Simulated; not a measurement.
All-electron atom: Cl2+ in [Ne] 3s2 3p3. All-electron calculation, non-relativistic Kohn-Sham, RPBE, spin-polarised, spherical densities, point nucleus; open shells are filled with parallel spins first. Program: a radial shooting solver on a logarithmic mesh with Libxc functionals.

Local quantities along the radius. ELF = 1/(1 + alpha^2) is the electron localisation function; alpha = (tau - tau_W)/tau_unif compares the Pauli kinetic energy density with that of the uniform gas (summed over spins); s = |grad rho|/(2 (3 pi^2)^(1/3) rho^(4/3)) is the reduced gradient.

r (bohr),ELF,alpha,s
0.003799,1.000,0.01069,0.3886
0.004318,1.000,0.01094,0.3909
0.004868,1.000,0.01122,0.3933
0.005533,1.000,0.01157,0.3962
0.006239,1.000,0.01195,0.3993
0.00709,1.000,0.01243,0.4031
0.008059,1.000,0.01299,0.4074
0.009086,1.000,0.01362,0.4121
0.01033,1.000,0.01442,0.4178
0.01164,1.000,0.01533,0.4238
0.01323,1.000,0.01650,0.4313
0.01492,1.000,0.01784,0.4393
0.01696,1.000,0.01962,0.4492
0.01927,1.000,0.02185,0.4606
0.02173,0.999,0.02450,0.4729
0.0247,0.999,0.02815,0.4881
0.02785,0.999,0.03262,0.5047
0.03165,0.998,0.03899,0.5252
0.03569,0.998,0.04711,0.5476
0.04056,0.997,0.05919,0.5753
0.0461,0.994,0.07664,0.6076
0.05197,0.990,0.1006,0.6424
0.05907,0.981,0.1393,0.6847
0.0666,0.963,0.1953,0.7286
0.0757,0.923,0.2896,0.7778
0.08535,0.844,0.4300,0.8214
0.097,0.694,0.6633,0.8543
0.1102,0.498,1.004,0.8546
0.1243,0.340,1.393,0.8044
0.1413,0.248,1.739,0.6863
0.1593,0.234,1.811,0.5367
0.181,0.289,1.568,0.3915
0.2041,0.408,1.206,0.3109
0.232,0.573,0.8631,0.2911
0.2637,0.715,0.6316,0.3211
0.2973,0.799,0.5011,0.3773
0.3379,0.846,0.4259,0.4578
0.381,0.863,0.3989,0.5508
0.433,0.853,0.4145,0.6720
0.4882,0.806,0.4901,0.8098
0.5549,0.667,0.7071,0.9774
0.6306,0.394,1.241,1.123
0.711,0.176,2.162,1.128
0.8081,0.108,2.870,0.8588
0.9112,0.165,2.251,0.5041
1.036,0.417,1.182,0.3329
1.168,0.717,0.6281,0.3659
1.327,0.862,0.4004,0.4968
1.508,0.899,0.3357,0.6759
1.701,0.896,0.3407,0.8868
1.933,0.865,0.3943,1.181
2.179,0.801,0.4978,1.560
2.477,0.671,0.7000,2.136
2.793,0.477,1.046,2.934
3.174,0.246,1.753,4.274
3.607,0.086,3.253,6.647
4.067,0.023,6.516,10.69
4.623,0.004,15.68,18.93
5.212,0.001,41.19,34.69
5.924,0.000,136.7,72.02

On this mesh the ELF has minima near r = 0.16, 0.81 bohr, which separate the shells, and maxima near 0.38 (0.86), 1.5 (0.90).

The calculation behind this took 0.16 s on one thread (processor not recorded).
